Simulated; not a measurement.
FeCpCl(CO)(PF3) (C₆H₅ClF₃FeOP). Charge 0, multiplicity 3. Geometry r2SCAN-D4/def2-SVP; atoms count from 1.

```tsv
atom	x (Å)	y (Å)	z (Å)
Fe1	-0.068	-0.581	-0.412
C2	-0.277	1.321	0.792
C3	-1.330	0.408	1.031
C4	-2.047	0.221	-0.217
C5	-1.413	1.008	-1.205
C6	-0.274	1.623	-0.605
H7	0.449	1.675	1.527
H8	-1.604	-0.032	1.991
H9	-2.941	-0.390	-0.349
H10	-1.662	1.036	-2.265
H11	0.466	2.233	-1.124
Cl12	1.159	-0.922	-2.273
C13	-0.409	-2.275	-0.061
O14	-0.653	-3.379	0.158
P15	2.101	-0.582	0.556
F16	2.926	0.676	0.027
F17	3.200	-1.704	0.308
F18	2.377	-0.337	2.121
```

At PBE0-D4/def2-SVP a singlet of charge 0 lies 0.65 eV below the triplet, each at its own geometry.

Question: Estimate the Mulliken populations from the PBE0/def2-SVP orbitals of the program.

Answer: 
```json
{"atom": "Fe1", "charge (e)": "-0.17", "spin (α − β)": "2.07", "d electrons": "6.53"}
{"atom": "C2", "charge (e)": "-0.09", "spin (α − β)": "0.12", "d electrons": "–"}
{"atom": "C3", "charge (e)": "-0.01", "spin (α − β)": "-0.08", "d electrons": "–"}
{"atom": "C4", "charge (e)": "-0.07", "spin (α − β)": "-0.07", "d electrons": "–"}
{"atom": "C5", "charge (e)": "0.04", "spin (α − β)": "0.11", "d electrons": "–"}
{"atom": "C6", "charge (e)": "0.01", "spin (α − β)": "-0.10", "d electrons": "–"}
{"atom": "H7", "charge (e)": "0.06", "spin (α − β)": "-0.01", "d electrons": "–"}
{"atom": "H8", "charge (e)": "0.06", "spin (α − β)": "0.00", "d electrons": "–"}
{"atom": "H9", "charge (e)": "0.06", "spin (α − β)": "0.00", "d electrons": "–"}
{"atom": "H10", "charge (e)": "0.06", "spin (α − β)": "0.00", "d electrons": "–"}
{"atom": "H11", "charge (e)": "0.07", "spin (α − β)": "0.00", "d electrons": "–"}
{"atom": "Cl12", "charge (e)": "-0.33", "spin (α − β)": "0.07", "d electrons": "–"}
{"atom": "C13", "charge (e)": "0.19", "spin (α − β)": "-0.12", "d electrons": "–"}
{"atom": "O14", "charge (e)": "-0.06", "spin (α − β)": "-0.05", "d electrons": "–"}
{"atom": "P15", "charge (e)": "1.11", "spin (α − β)": "0.03", "d electrons": "–"}
{"atom": "F16", "charge (e)": "-0.31", "spin (α − β)": "0.00", "d electrons": "–"}
{"atom": "F17", "charge (e)": "-0.29", "spin (α − β)": "0.01", "d electrons": "–"}
{"atom": "F18", "charge (e)": "-0.32", "spin (α − β)": "0.01", "d electrons": "–"}
```
Mulliken values depend strongly on the basis.

Question: Where does the spin sit?

Answer: Summed by element: Fe 2.07, C -0.14, H 0.00, Cl 0.07, O -0.05, P 0.03, F 0.02, of 2 unpaired in all. Largest on single atoms: Fe1 2.07, C13 -0.12, C2 0.12.

Question: And the Mayer bond orders between heavy atoms (over 0.3)?

Answer: Fe1–C2 0.34 (2.26 Å); Fe1–C3 0.46 (2.16 Å); Fe1–C4 0.45 (2.14 Å); Fe1–C5 0.31 (2.23 Å); Fe1–C6 0.44 (2.22 Å); Fe1–Cl12 0.85 (2.25 Å); Fe1–C13 1.26 (1.76 Å); Fe1–P15 0.66 (2.38 Å); C2–C3 1.19 (1.42 Å); C2–C6 1.13 (1.43 Å); C3–C4 1.04 (1.45 Å); C4–C5 1.22 (1.41 Å); C5–C6 1.17 (1.43 Å); C13–O14 2.37 (1.15 Å); P15–F16 1.00 (1.59 Å); P15–F17 1.02 (1.59 Å); P15–F18 0.97 (1.61 Å).
